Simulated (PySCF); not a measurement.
Predicted microwave data (PBE0/pcSseg-1 in PySCF (dipole) on a GFN2-xTB geometry, gas phase) for one isomer of C5H15FSi3:

| Property | Result |
| --- | --- |
| Rotational constants | A = 1228, B = 580.6, C = 542.2 MHz |
| Dipole components | \|μa\| = 0.81 D, \|μb\| = 1.32 D, \|μc\| = 0.61 D |
| Inertial defect | -349.87 u·Å² |
| κ | -0.89 |

Task: Which structure is it? (One computed conformer of each.)
A. `[CH3:1][CH2:2][C@@H:3]1[SiH2:4][Si@H:5]([CH2:6][SiH3:7])[C@H:8]1[F:9]` with C1–C2–C3–Si4 -66°, Si4–Si5–C6–Si7 -47°, C2–C3–Si4–Si5 -136°, C3–Si4–Si5–C6 120°, Si4–Si5–C8–F9 -132°, C2–C3–C8–Si5 141°
B. `[CH3:1][SiH2:2][CH2:3][Si@@H:4]1[CH2:5][CH2:6][SiH2:7][C@H:8]1[F:9]` with C1–Si2–C3–Si4 64°, Si2–C3–Si4–C5 177°, C3–Si4–C5–C6 -152°, Si4–C5–C6–Si7 45°, C5–C6–Si7–C8 -35°, C6–Si7–C8–F9 -108°
C. `[CH3:1][SiH2:2][CH2:3][C@@H:4]1[SiH2:5][CH2:6][SiH2:7][C@H:8]1[F:9]` with C1–Si2–C3–C4 160°, Si2–C3–C4–Si5 -179°, C3–C4–Si5–C6 -82°, C4–Si5–C6–Si7 -18°, Si5–C6–Si7–C8 -3°, C6–Si7–C8–F9 -87°
D. `[CH2:1]=[CH:2][CH2:3][CH2:4][Si:5]([SiH3:6])([SiH3:7])[CH2:8][F:9]` with C1–C2–C3–C4 -117°, C2–C3–C4–Si5 -63°, C3–C4–Si5–Si6 75°, C4–Si5–C8–F9 -174°

Result: A. It is CC[C@@H]1[SiH2][Si@H](C[SiH3])[C@H]1F, an asymmetric top, point group C1. The candidates at the same level (rigid rotor, commonest isotopes):

```tsv
SMILES	A (MHz)	B (MHz)	C (MHz)	μa (D)	μb (D)	μc (D)	Δ (u·Å²)	point group	rotor
C[SiH2]C[Si@@H]1CC[SiH2][C@H]1F	1747	516.7	455.8	0.07	2.22	0.55	-158.50	C1	near-prolate asymmetric top
C=CCC[Si]([SiH3])([SiH3])CF	1121	558.5	531.9	1.81	1.61	0.15	-405.36	C1	near-prolate asymmetric top
C[SiH2]C[C@@H]1[SiH2]C[SiH2][C@H]1F	1482	550.7	514.6	1.05	1.21	1.58	-276.41	C1	near-prolate asymmetric top
CC[C@@H]1[SiH2][Si@H](C[SiH3])[C@H]1F	1228	580.6	542.2	0.81	1.32	0.61	-349.87	C1	asymmetric top
```

`C[SiH2]C[Si@@H]1CC[SiH2][C@H]1F` has A 42 % too high; `C=CCC[Si]([SiH3])([SiH3])CF` has A 9 % too low; `C[SiH2]C[C@@H]1[SiH2]C[SiH2][C@H]1F` has A 21 % too high. No structure here is proved a minimum.

Run times: 4 timed runs behind this (PBE0/pcSseg-1 NMR shielding; inputs of 24 atoms) needed 1.7 to 2.4 min of wall time each, on one thread of Arm Neoverse N1. The hosts were shared, so the times are rough.
